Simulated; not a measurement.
Reaction (isomerisation): `BN=CC` → `CN1BC1`

Calculated with an electronic-structure code (gas phase, PBE0-D4/def2-TZVP geometries, no zero-point term in ΔE). CCSD(T)/CBS is the MP2 limit (def2-TZVPP, def2-QZVPP) plus CCSD(T) − MP2 in def2-TZVPP, frozen cores. DFT in def2-TZVPP.

`BN=CC`:

```xyz
10

B     1.599   -0.057    1.347
N     0.553   -0.342    0.541
C    -0.410   -0.586   -0.206
C    -1.120    0.433   -1.036
H     1.385    0.250    2.486
H     2.709   -0.121    0.901
H    -0.784   -1.615   -0.276
H    -2.178    0.468   -0.760
H    -0.677    1.419   -0.904
H    -1.076    0.151   -2.092
```

`CN1BC1`:

Cartesian coordinates in Å:
```
C 0.340 0.280 -1.323
N -0.235 0.023 -0.049
B -1.190 -0.133 0.878
C 0.313 -0.305 1.269
H 1.013 1.143 -1.278
H 0.921 -0.581 -1.669
H -0.447 0.487 -2.050
H -2.357 -0.112 1.077
H 0.870 0.487 1.773
H 0.772 -1.290 1.372
```

**Question.** Is it downhill or uphill in electronic energy at CCSD(T)/CBS, and by how much? (Best estimate.)

**Answer.** Computed: Uphill: ΔE = +0.95 eV.

**Question.** What do these levels give: r2SCANh-D4, CAM-B3LYP-D4, ωB97M-V, CCSD(T)/def2-SVP, CCSD(T)/def2-TZVPP, HF/CBS(def2)? (Best estimate.)

**Answer.** Computed: r2SCANh-D4 0.97, CAM-B3LYP-D4 1.00, ωB97M-V 0.92, CCSD(T)/def2-SVP 0.97, CCSD(T)/def2-TZVPP 0.99, HF/CBS(def2) 1.12 eV.

**Question.** What do rigid-rotor, harmonic-oscillator terms from PBE0-D4/def2-TZVP frequencies (298.15 K, 1 bar) make of the CCSD(T)/CBS value? (Best estimate.)

**Answer.** The program gave: ΔZPE = +0.07 eV, ΔH = +1.01 eV, ΔS = -8 J/(mol·K), ΔG = +1.04 eV.

Largest T1 diagnostic among the species: 0.015.

From r2SCAN to r2SCAN0 (25 % exact exchange), in def2-TZVPP and without D4, ΔE moves by −0.09 eV. Leaving LDA and LC-ωPBE aside and taking each functional with its dispersion term where it has one, the values, not all of them listed here, spread over 0.34 eV, from PBE-QIDH to BLYP-D4. LDA lies −0.14 eV from PBE without D4. In def2-TZVPP, CCSD(T) changes the Hartree–Fock value by −0.14 eV (the triples alone add +0.01 eV) and MP2 changes it by −0.24 eV.

Wall times of runs on species here (10 atoms): BLYP-D4/def2-TZVPP single point (2 runs), 1.8 to 2.1 s each; LC-wPBE/def2-TZVPP single point (2 runs), 2.1 to 2.2 s each; B3LYP-D4/def2-TZVPP single point (2 runs), 3.4 to 3.6 s each; B97M-V/def2-TZVPP single point (2 runs), 7.5 to 8 s each; MP2/def2-QZVPP single point (2 runs), 16 to 23 s each; PBE0-D4/def2-TZVP vibrational analysis (2 runs), 1.7 min each. They ran on 2 threads of Arm Neoverse V2. The hosts were shared, so the times are rough. The program was a development build.
